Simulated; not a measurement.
Gd(SMe)3 (C₃H₉GdS₃). Charge 0, multiplicity 8. Geometry PBE-D4/def2-SVP, basis def2-TZVP.

```xyz
16

Gd   -0.376    0.716   -0.900
S     0.591   -0.881   -2.658
C     0.445   -2.036   -1.231
H     0.144   -1.553   -0.253
H     1.422   -2.507   -1.010
H    -0.306   -2.823   -1.437
S    -2.912    0.628   -0.686
C    -2.731    1.599    0.870
H    -1.673    1.890    1.100
H    -3.085    1.007    1.737
H    -3.320    2.534    0.803
S     0.858    0.818    1.356
C     2.475    0.244    0.678
H     2.442    0.058   -0.420
H     2.773   -0.701    1.175
H     3.252    1.008    0.875
```

```
run  HOMO (eV)  LUMO (eV)
  A      -6.52      -2.21
  B      -9.17      -0.36
  C      -5.62      -2.64
  D      -5.52      -3.98
  E      -5.39      -3.78
```

In the def2 sets Gd takes a core potential; there is no spin–orbit coupling. LC-ωPBE has ω = 0.4 bohr⁻¹.

HOMO and LUMO are taken over both spins.

Task: The runs used LC-ωPBE, LDA (SPW92), PBE, PBE0, r2SCAN. Estimate which is which.

Result: A PBE0 (25 % exact exchange); B LC-ωPBE (range-separated); C r2SCAN (0 % exact exchange); D LDA (SPW92) (0 % exact exchange); E PBE (0 % exact exchange). Exact exchange lowers occupied and raises empty levels; among semilocal functionals meta-GGAs tend to open the gap a little, and such runs are hard to tell apart. The gap grows from 1.54 eV (LDA (SPW92)) to 8.81 eV (LC-ωPBE).

Time and hardware: 5 timed runs behind this (inputs of 16 atoms) took 8 to 44 s of wall time each (median 23 s), on 4 threads of Arm Neoverse V2. Of these: PBE-D4/def2-TZVP single point, 19 s; LC-wPBE/def2-TZVP single point, 23 s. Launch command: `dft run in.yaml --threads 4 --pin off --events-out ev --progress --plain --max-ram 6963MiB`. This isn't a like-for-like benchmark. The hosts were shared, and the program was a development build.
